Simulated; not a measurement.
C₂H₁₁InSSi₂, SMILES `CS[SiH]([SiH3])[CH2][InH2]`. Charge 0, multiplicity 1. Correlated methods include outer-core shells of In, which these sets cover unevenly. In: def2 effective core potential.

Z-matrix (Å, degrees):
```
Si
S 1 2.200
C 1 1.841 2 104.9
Si 1 2.344 2 108.2 3 -128.0
In 1 3.075 2 62.2 3 16.4
H 1 1.489 2 100.7 3 116.1
C 2 1.816 1 101.2 3 77.1
H 3 1.091 1 112.2 2 139.1
H 3 1.091 1 113.9 2 -96.0
H 4 1.488 1 111.3 2 -51.3
H 4 1.488 1 109.8 2 -172.3
H 4 1.489 1 109.8 2 68.9
H 5 1.722 1 108.8 2 91.7
H 5 1.728 1 122.0 2 -66.2
H 7 1.090 2 111.6 1 -44.3
H 7 1.089 2 107.1 1 -163.1
H 7 1.089 2 109.9 1 78.1
```

Task: Give the diagnostics of a CCSD(T)/def2-TZVPP run (frozen core). (Best estimate.)

Result: Computed: T1 = 0.0132, largest single amplitude 0.018, largest double 0.019, (T) share of the correlation energy 3.9 %, 9 CCSD cycles. The RHF solution is stable towards an unrestricted one. T1 lies under the customary mark of 0.02 for closed shells.
